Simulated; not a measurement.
Es3+, configuration [Xe] 4f14 5d10 5f10 6s1.75 6p6 6f0.25 (fractional occupations, a model configuration).

All-electron calculation, Dirac Kohn-Sham, B86b exchange with PBE correlation, spin-unpolarised, spherical densities, point nucleus; open shells fill j = l - 1/2 first. Program: a radial shooting solver on a logarithmic mesh with Libxc functionals.

Energy parts (eV):
part                       energy
total                  -925372.73
kinetic                1191065.10
electron-nucleus      -2439677.88
Hartree                 338250.46
exchange-correlation    -15010.41

Orbitals (lengths in bohr, moments of r in powers of bohr):
orbital  occ.  eigenvalue (eV)      <r^2>  small-component weight
1s1/2       2        -139014.2  0.0002104                1.52e-01
2s1/2       2        -26736.85   0.003062                3.64e-02
2p1/2       2        -25825.77   0.002075                3.65e-02
2p3/2       4        -20267.26   0.003233                2.98e-02
3s1/2       2        -6925.694    0.01990                1.26e-02
3p1/2       2        -6514.582    0.01775                1.26e-02
3p3/2       4        -5209.027    0.02379                1.06e-02
3d3/2       4        -4583.671    0.01768                1.05e-02
3d5/2       6        -4331.398    0.01926                1.00e-02
4s1/2       2        -1860.472    0.09091                4.71e-03
4p1/2       2        -1671.880    0.08993                4.60e-03
4p3/2       4        -1319.103     0.1158                3.84e-03
4d3/2       4        -1027.211     0.1130                3.63e-03
4d5/2       6        -964.3593     0.1209                3.45e-03
4f5/2       6        -579.8094     0.1100                3.11e-03
4f7/2       8        -562.4670     0.1137                3.04e-03
5s1/2       2        -449.8496     0.3736                1.62e-03
5p1/2       2        -372.8801     0.3995                1.52e-03
5p3/2       4        -282.3929     0.5148                1.23e-03
5d3/2       4        -171.1522     0.6246                1.02e-03
5d5/2       6        -157.7294     0.6719                9.55e-04
6s1/2    1.75         -88.7040      1.777                4.02e-04
6p1/2       2         -65.5068      2.181                3.26e-04
6p3/2       4         -50.5658      2.988                2.37e-04
5f5/2       6         -36.6864      1.388                5.20e-04
5f7/2       4         -34.7689      1.472                4.95e-04
6f5/2    0.25         -10.0965      26.25                2.60e-05
6f7/2       0         -10.0356      26.74                2.63e-05

The highest occupied level is 6f5/2 at -10.097 eV. Summed over all electrons, <r^2> = 54.29 bohr^2, which gives a Langevin (diamagnetic) susceptibility term of -43 x 10^-6 cm^3/mol. The density falls to 0.001 e/bohr^3 at r = 3.46 bohr.

Time and hardware: the run behind this needed 0.34 s (wall time) on one thread of Arm Neoverse N1. The host was shared, so the time is rough.
